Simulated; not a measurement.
## Nudged elastic band run: BH6O2P

Input:

```yaml
crystal:
  periodic: [false, false, false]
  atoms:
    - { symbol: B, position_ang: [-0.093774, -0.793044, -0.23619] }
    - { symbol: O, position_ang: [-0.024233, -0.747154, 1.136353] }
    - { symbol: H, position_ang: [-0.852988, -0.430268, 1.534681] }
    - { symbol: O, position_ang: [0.97914, -1.239352, -0.9455] }
    - { symbol: H, position_ang: [1.713211, -1.495833, -0.354335] }
    - { symbol: H, position_ang: [-1.0805, -0.447726, -0.860928] }
    - { symbol: P, position_ang: [0.095151, 3.286918, 1.79787] }
    - { symbol: H, position_ang: [1.530673, 3.361603, 1.901331] }
    - { symbol: H, position_ang: [0.12076, 3.601733, 0.391167] }
    - { symbol: H, position_ang: [0.136459, 1.869622, 1.534653] }
basis:
  gaussian: { orbitals: def2-SVP }
hamiltonian:
  xc: pbe
neb:
  order_check: false
  images: 7
  f_tol: 0.03
  max_iterations: 60
  max_displacement: 0.5
  optimiser: lbfgs
  final_atoms:
    - { symbol: B, position_ang: [0.1118617, 0.4789156, -0.11916433] }
    - { symbol: O, position_ang: [-0.30185204, -0.12103968, 1.67506108] }
    - { symbol: H, position_ang: [-0.25761552, 0.74240878, 2.13857986] }
    - { symbol: O, position_ang: [1.29993215, -0.23264655, -0.33848587] }
    - { symbol: H, position_ang: [1.12492112, -1.06005639, -0.81958925] }
    - { symbol: H, position_ang: [-0.91924306, 0.13517846, -0.68118641] }
    - { symbol: P, position_ang: [0.36381495, 2.42806622, 0.08915403] }
    - { symbol: H, position_ang: [-0.78137542, 2.6920159, 0.92856665] }
    - { symbol: H, position_ang: [1.30031015, 2.41754539, 1.19110118] }
    - { symbol: H, position_ang: [0.58314497, -0.51388873, 1.83506506] }
  initial_path:
    images:
      - { positions_ang: [[-0.093774, -0.793044, -0.23619], [-0.024233, -0.747154, 1.136353], [-0.852988, -0.430268, 1.534681], [0.97914, -1.239352, -0.9455], [1.713211, -1.495833, -0.354335], [-1.0805, -0.447726, -0.860928], [0.095151, 3.286918, 1.79787], [1.530673, 3.361603, 1.901331], [0.12076, 3.601733, 0.391167], [0.136459, 1.869622, 1.534653]] }
      - { positions_ang: [[-0.0701072, -0.60107987, -0.16946748], [-0.00676801, -0.55153379, 1.29953738], [-0.85184615, -0.38620095, 1.69081097], [1.03519698, -0.93524179, -0.88552869], [1.66504971, -1.36508461, -0.47475993], [-1.07140845, -0.35280024, -0.77989218], [0.08894178, 2.98871179, 1.51178693], [1.31366397, 3.06891937, 1.91110629], [0.30094992, 3.41060166, 0.22365843], [0.12022646, 1.69020742, 1.57185027]] }
      - { positions_ang: [[-0.04644041, -0.40911574, -0.10274496], [0.01069698, -0.35591358, 1.46272176], [-0.85070429, -0.34213391, 1.84694094], [1.09125395, -0.63113157, -0.82555738], [1.61688841, -1.23433622, -0.59518486], [-1.0623169, -0.25787448, -0.69885635], [0.08273256, 2.69050559, 1.22570386], [1.09665493, 2.77623575, 1.92088158], [0.48113985, 3.21947032, 0.05614987], [0.10399391, 1.51079284, 1.60904754]] }
      - { positions_ang: [[-0.02277361, -0.21715161, -0.03602243], [0.02816197, -0.16029337, 1.62590614], [-0.84956244, -0.29806686, 2.00307092], [1.14731093, -0.32702136, -0.76558607], [1.56872712, -1.10358783, -0.71560979], [-1.05322534, -0.16294872, -0.61782053], [0.07652334, 2.39229938, 0.93962079], [0.8796459, 2.48355212, 1.93065687], [0.66132977, 3.02833898, -0.1113587], [0.08776137, 1.33137827, 1.64624481]] }
      - { positions_ang: [[0.00089318, -0.02518747, 0.03070009], [0.04562696, 0.03532684, 1.78909052], [-0.84842059, -0.25399981, 2.15920089], [1.20336791, -0.02291114, -0.70561476], [1.52056583, -0.97283944, -0.83603472], [-1.04413379, -0.06802296, -0.53678471], [0.07031411, 2.09409317, 0.65353772], [0.66263687, 2.19086849, 1.94043216], [0.84151969, 2.83720764, -0.27886727], [0.07152883, 1.15196369, 1.68344208]] }
      - { positions_ang: [[0.02863531, 0.10083829, -0.00676602], [-0.04124279, -0.00376479, 1.76058316], [-0.70071932, -0.00489766, 2.15404563], [1.22750897, -0.07534499, -0.61383254], [1.42165465, -0.99464368, -0.83192335], [-1.01291111, -0.01722261, -0.57288513], [0.14368932, 2.17758643, 0.5124418], [0.3016338, 2.31615534, 1.68746578], [0.95621731, 2.73229208, 0.08862485], [0.19943286, 0.73550058, 1.72134783]] }
      - { positions_ang: [[0.05637744, 0.22686406, -0.04423212], [-0.12811254, -0.04285642, 1.7320758], [-0.55301805, 0.24420448, 2.14889037], [1.25165003, -0.12777884, -0.52205031], [1.32274347, -1.01644792, -0.82781199], [-0.98168843, 0.03357775, -0.60898556], [0.21706453, 2.2610797, 0.37134587], [-0.05936928, 2.4414422, 1.43449941], [1.07091492, 2.62737651, 0.45611696], [0.3273369, 0.31903748, 1.75925357]] }
      - { positions_ang: [[0.08411957, 0.35288983, -0.08169823], [-0.21498229, -0.08194805, 1.70356844], [-0.40531679, 0.49330663, 2.14373512], [1.27579109, -0.1802127, -0.43026809], [1.2238323, -1.03825215, -0.82370062], [-0.95046574, 0.08437811, -0.64508598], [0.29043974, 2.34457296, 0.23024995], [-0.42037235, 2.56672905, 1.18153303], [1.18561254, 2.52246095, 0.82360907], [0.45524094, -0.09742563, 1.79715932]] }
      - { positions_ang: [[0.1118617, 0.4789156, -0.11916433], [-0.30185204, -0.12103968, 1.67506108], [-0.25761552, 0.74240878, 2.13857986], [1.29993215, -0.23264655, -0.33848587], [1.12492112, -1.06005639, -0.81958925], [-0.91924306, 0.13517846, -0.68118641], [0.36381495, 2.42806622, 0.08915403], [-0.78137542, 2.6920159, 0.92856665], [1.30031015, 2.41754539, 1.19110118], [0.58314497, -0.51388873, 1.83506506]] }
```

Run as:

```bash
$ dft run input.yaml --threads 2 --pin off --max-ram 3072MiB --backend cpu --events-out ev --progress --plain --runs-dir out
```

Output, in part (warnings, iteration lines):

```
NEB end point (image 0): max|allowed force component| = 1.533e-2 eV/Å (the criterion of neb.relax_end_points is 1.000e-2)
NEB end point (image 8): max|allowed force component| = 2.195e-2 eV/Å (the criterion of neb.relax_end_points is 1.000e-2)
NEB iter   1: max|band force component| = 8.040e1 eV/Å  barrier→ = 27.6050 eV  barrier← = 26.3723 eV  Δτ_max = 0.5000 Å  (235 SCF iters)
NEB iter   2: max|band force component| = 7.590e0 eV/Å  barrier→ = 5.1952 eV  barrier← = 3.9624 eV  Δτ_max = 0.0496 Å  (223 SCF iters)
NEB iter   3: max|band force component| = 5.108e0 eV/Å  barrier→ = 4.6650 eV  barrier← = 3.4323 eV  Δτ_max = 0.1282 Å  (203 SCF iters)
NEB iter   4: max|band force component| = 2.983e0 eV/Å  barrier→ = 3.6476 eV  barrier← = 2.4149 eV  Δτ_max = 0.0983 Å  (215 SCF iters)
NEB iter   5: max|band force component| = 3.774e0 eV/Å  barrier→ = 3.0549 eV  barrier← = 1.8222 eV  Δτ_max = 0.0630 Å  (203 SCF iters)
NEB iter   6: max|band force component| = 3.484e0 eV/Å  barrier→ = 2.5105 eV  barrier← = 1.2778 eV  Δτ_max = 0.3711 Å  (202 SCF iters)
NEB iter   7: max|band force component| = 8.027e1 eV/Å  barrier→ = 15.6763 eV  barrier← = 14.4436 eV  Δτ_max = 0.3443 Å  (210 SCF iters)
NEB iter   8: max|band force component| = 3.230e0 eV/Å  barrier→ = 2.3918 eV  barrier← = 1.1591 eV  Δτ_max = 0.0221 Å  (209 SCF iters)
NEB iter   9: max|band force component| = 2.915e0 eV/Å  barrier→ = 2.3374 eV  barrier← = 1.1047 eV  Δτ_max = 0.3275 Å  (201 SCF iters)
NEB iter  10: max|band force component| = 5.911e1 eV/Å  barrier→ = 11.0606 eV  barrier← = 9.8279 eV  Δτ_max = 0.5000 Å  (222 SCF iters)
NEB iter  11: max|band force component| = 4.739e0 eV/Å  barrier→ = 4.0157 eV  barrier← = 2.7830 eV  Δτ_max = 0.0281 Å  (215 SCF iters)
NEB iter  12: max|band force component| = 3.687e0 eV/Å  barrier→ = 3.7489 eV  barrier← = 2.5162 eV  Δτ_max = 0.1971 Å  (196 SCF iters)
NEB iter  13: max|band force component| = 5.364e0 eV/Å  barrier→ = 2.3628 eV  barrier← = 1.1301 eV  Δτ_max = 0.0779 Å  (201 SCF iters)
NEB iter  14: max|band force component| = 2.259e0 eV/Å  barrier→ = 1.9132 eV  barrier← = 0.6805 eV  Δτ_max = 0.0735 Å  (199 SCF iters)
NEB iter  15: max|band force component| = 2.448e0 eV/Å  barrier→ = 1.8974 eV  barrier← = 0.6647 eV  Δτ_max = 0.0365 Å  (200 SCF iters)
NEB iter  16: max|band force component| = 7.223e-1 eV/Å  barrier→ = 1.8901 eV  barrier← = 0.6574 eV  Δτ_max = 0.0111 Å  (194 SCF iters)
NEB iter  17: max|band force component| = 6.756e-1 eV/Å  barrier→ = 1.8833 eV  barrier← = 0.6506 eV  Δτ_max = 0.2967 Å  (183 SCF iters)
NEB iter  18: max|band force component| = 2.914e0 eV/Å  barrier→ = 1.8152 eV  barrier← = 0.5825 eV  Δτ_max = 0.0531 Å  (204 SCF iters)
NEB iter  19: max|band force component| = 6.904e-1 eV/Å  barrier→ = 1.8005 eV  barrier← = 0.5678 eV  Δτ_max = 0.0130 Å  (199 SCF iters)
NEB iter  20: max|band force component| = 5.312e-1 eV/Å  barrier→ = 1.7916 eV  barrier← = 0.5589 eV  Δτ_max = 0.0316 Å  (194 SCF iters)
NEB iter  21: max|band force component| = 8.015e-1 eV/Å  barrier→ = 1.7728 eV  barrier← = 0.5401 eV  Δτ_max = 0.0126 Å  (200 SCF iters)
NEB iter  22: max|band force component| = 6.318e-1 eV/Å  barrier→ = 1.7678 eV  barrier← = 0.5351 eV  CI = image 4  Δτ_max = 0.0100 Å  (195 SCF iters)
NEB iter  23: max|band force component| = 7.022e-1 eV/Å  barrier→ = 1.7799 eV  barrier← = 0.5472 eV  CI = image 4  Δτ_max = 0.0112 Å  (180 SCF iters)
NEB iter  24: max|band force component| = 7.199e-1 eV/Å  barrier→ = 1.7934 eV  barrier← = 0.5607 eV  CI = image 4  Δτ_max = 0.0116 Å  (171 SCF iters)
NEB iter  25: max|band force component| = 7.333e-1 eV/Å  barrier→ = 1.8073 eV  barrier← = 0.5746 eV  CI = image 4  Δτ_max = 0.0118 Å  (163 SCF iters)
NEB iter  26: max|band force component| = 7.440e-1 eV/Å  barrier→ = 1.8214 eV  barrier← = 0.5887 eV  CI = image 4  Δτ_max = 0.0120 Å  (161 SCF iters)
NEB iter  27: max|band force component| = 7.540e-1 eV/Å  barrier→ = 1.8355 eV  barrier← = 0.6028 eV  CI = image 4  Δτ_max = 0.0122 Å  (157 SCF iters)
NEB iter  28: max|band force component| = 7.623e-1 eV/Å  barrier→ = 1.8495 eV  barrier← = 0.6168 eV  CI = image 4  Δτ_max = 0.0123 Å  (158 SCF iters)
NEB iter  29: max|band force component| = 7.692e-1 eV/Å  barrier→ = 1.8633 eV  barrier← = 0.6305 eV  CI = image 4  Δτ_max = 0.0124 Å  (156 SCF iters)
NEB iter  30: max|band force component| = 7.742e-1 eV/Å  barrier→ = 1.8766 eV  barrier← = 0.6439 eV  CI = image 4  Δτ_max = 0.0125 Å  (159 SCF iters)
NEB iter  31: max|band force component| = 7.777e-1 eV/Å  barrier→ = 1.8895 eV  barrier← = 0.6568 eV  CI = image 4  Δτ_max = 0.0126 Å  (161 SCF iters)
NEB iter  32: max|band force component| = 7.796e-1 eV/Å  barrier→ = 1.9019 eV  barrier← = 0.6692 eV  CI = image 4  Δτ_max = 0.0127 Å  (158 SCF iters)
NEB iter  33: max|band force component| = 7.800e-1 eV/Å  barrier→ = 1.9136 eV  barrier← = 0.6809 eV  CI = image 4  Δτ_max = 0.0127 Å  (159 SCF iters)
NEB iter  34: max|band force component| = 7.792e-1 eV/Å  barrier→ = 1.9246 eV  barrier← = 0.6919 eV  CI = image 4  Δτ_max = 0.0127 Å  (158 SCF iters)
NEB iter  35: max|band force component| = 7.771e-1 eV/Å  barrier→ = 1.9350 eV  barrier← = 0.7022 eV  CI = image 4  Δτ_max = 0.0127 Å  (155 SCF iters)
NEB iter  36: max|band force component| = 7.741e-1 eV/Å  barrier→ = 1.9445 eV  barrier← = 0.7118 eV  CI = image 4  Δτ_max = 0.0127 Å  (158 SCF iters)
NEB iter  37: max|band force component| = 7.703e-1 eV/Å  barrier→ = 1.9533 eV  barrier← = 0.7206 eV  CI = image 4  Δτ_max = 0.0126 Å  (159 SCF iters)
NEB iter  38: max|band force component| = 7.658e-1 eV/Å  barrier→ = 1.9613 eV  barrier← = 0.7286 eV  CI = image 4  Δτ_max = 0.0126 Å  (157 SCF iters)
NEB iter  39: max|band force component| = 7.607e-1 eV/Å  barrier→ = 1.9685 eV  barrier← = 0.7358 eV  CI = image 4  Δτ_max = 0.0125 Å  (159 SCF iters)
NEB iter  40: max|band force component| = 7.553e-1 eV/Å  barrier→ = 1.9749 eV  barrier← = 0.7422 eV  CI = image 4  Δτ_max = 0.0125 Å  (159 SCF iters)
NEB iter  41: max|band force component| = 7.495e-1 eV/Å  barrier→ = 1.9805 eV  barrier← = 0.7478 eV  CI = image 4  Δτ_max = 0.0124 Å  (166 SCF iters)
NEB iter  42: max|band force component| = 7.434e-1 eV/Å  barrier→ = 1.9853 eV  barrier← = 0.7526 eV  CI = image 4  Δτ_max = 0.0124 Å  (163 SCF iters)
NEB iter  43: max|band force component| = 7.372e-1 eV/Å  barrier→ = 1.9894 eV  barrier← = 0.7567 eV  CI = image 4  Δτ_max = 0.0123 Å  (166 SCF iters)
NEB iter  44: max|band force component| = 7.309e-1 eV/Å  barrier→ = 1.9927 eV  barrier← = 0.7600 eV  CI = image 4  Δτ_max = 0.0122 Å  (166 SCF iters)
NEB iter  45: max|band force component| = 7.246e-1 eV/Å  barrier→ = 1.9953 eV  barrier← = 0.7626 eV  CI = image 4  Δτ_max = 0.0122 Å  (166 SCF iters)
NEB iter  46: max|band force component| = 7.182e-1 eV/Å  barrier→ = 1.9971 eV  barrier← = 0.7644 eV  CI = image 4  Δτ_max = 0.0121 Å  (165 SCF iters)
NEB iter  47: max|band force component| = 7.119e-1 eV/Å  barrier→ = 1.9983 eV  barrier← = 0.7656 eV  CI = image 4  Δτ_max = 0.0121 Å  (166 SCF iters)
NEB iter  48: max|band force component| = 7.055e-1 eV/Å  barrier→ = 1.9987 eV  barrier← = 0.7660 eV  CI = image 4  Δτ_max = 0.0120 Å  (165 SCF iters)
NEB iter  49: max|band force component| = 6.991e-1 eV/Å  barrier→ = 1.9985 eV  barrier← = 0.7658 eV  CI = image 4  Δτ_max = 0.0119 Å  (166 SCF iters)
NEB iter  50: max|band force component| = 6.928e-1 eV/Å  barrier→ = 1.9977 eV  barrier← = 0.7650 eV  CI = image 4  Δτ_max = 0.0119 Å  (164 SCF iters)
NEB iter  51: max|band force component| = 6.864e-1 eV/Å  barrier→ = 1.9962 eV  barrier← = 0.7634 eV  CI = image 4  Δτ_max = 0.0118 Å  (165 SCF iters)
NEB iter  52: max|band force component| = 6.799e-1 eV/Å  barrier→ = 1.9940 eV  barrier← = 0.7613 eV  CI = image 4  Δτ_max = 0.0118 Å  (169 SCF iters)
NEB iter  53: max|band force component| = 6.734e-1 eV/Å  barrier→ = 1.9913 eV  barrier← = 0.7585 eV  CI = image 4  Δτ_max = 0.0117 Å  (171 SCF iters)
NEB iter  54: max|band force component| = 6.667e-1 eV/Å  barrier→ = 1.9879 eV  barrier← = 0.7552 eV  CI = image 4  Δτ_max = 0.0117 Å  (171 SCF iters)
NEB iter  55: max|band force component| = 6.599e-1 eV/Å  barrier→ = 1.9839 eV  barrier← = 0.7512 eV  CI = image 4  Δτ_max = 0.0116 Å  (169 SCF iters)
NEB iter  56: max|band force component| = 6.583e-1 eV/Å  barrier→ = 1.9793 eV  barrier← = 0.7466 eV  CI = image 4  Δτ_max = 0.0116 Å  (169 SCF iters)
NEB iter  57: max|band force component| = 6.575e-1 eV/Å  barrier→ = 1.9741 eV  barrier← = 0.7414 eV  CI = image 4  Δτ_max = 0.0115 Å  (168 SCF iters)
NEB iter  58: max|band force component| = 6.564e-1 eV/Å  barrier→ = 1.9683 eV  barrier← = 0.7356 eV  CI = image 4  Δτ_max = 0.0115 Å  (167 SCF iters)
NEB iter  59: max|band force component| = 6.550e-1 eV/Å  barrier→ = 1.9619 eV  barrier← = 0.7292 eV  CI = image 4  Δτ_max = 0.0114 Å  (169 SCF iters)
NEB iter  60: max|band force component| = 6.533e-1 eV/Å  barrier→ = 1.9549 eV  barrier← = 0.7222 eV  CI = image 4  Δτ_max = 0.0114 Å  (170 SCF iters)
Error: NEB band did not converge after 60 iterations: max|band force component| = 6.53e-1 eV/Å (threshold 3.0e-2); raise `neb.max_iterations` in a new run, which can start from the last band evaluated (`neb.initial_path`, with `crystal.atoms` and `neb.final_atoms` set to its first and last images), …
```

The run ended unconverged. The band didn't meet its force threshold, so its energies are provisional: the largest band force was still 0.65 eV/Å, and over the last iterations the top moved between 1.95 and 1.97 eV. The orbitals stay closed-shell, which can raise the energy where a bond breaks towards radicals; this wasn't checked here.

Final band (atoms are numbered from 1 in the order of the input):

```csv
image,path coordinate (Å),energy (kJ/mol),B1–O2 (Å),P7–H10 (Å),B1–P7 (Å)
0,0.00,0.0,1.38,1.44,4.56
1,1.03,2.4,1.38,1.44,4.01
2,2.05,10.9,1.38,1.44,3.47
3,3.07,103.0,1.41,1.48,2.81
4,4.16,188.6,1.76,2.00,2.17
5,5.52,142.2,1.87,2.44,2.03
6,6.68,130.9,1.98,2.80,2.00
7,7.72,123.4,1.97,3.18,1.98
8,8.69,118.9,1.94,3.43,1.98
```

Time of the run: 8.2 min on 2 threads of Arm Neoverse V2, on a shared host, peak memory 0.12 GiB.
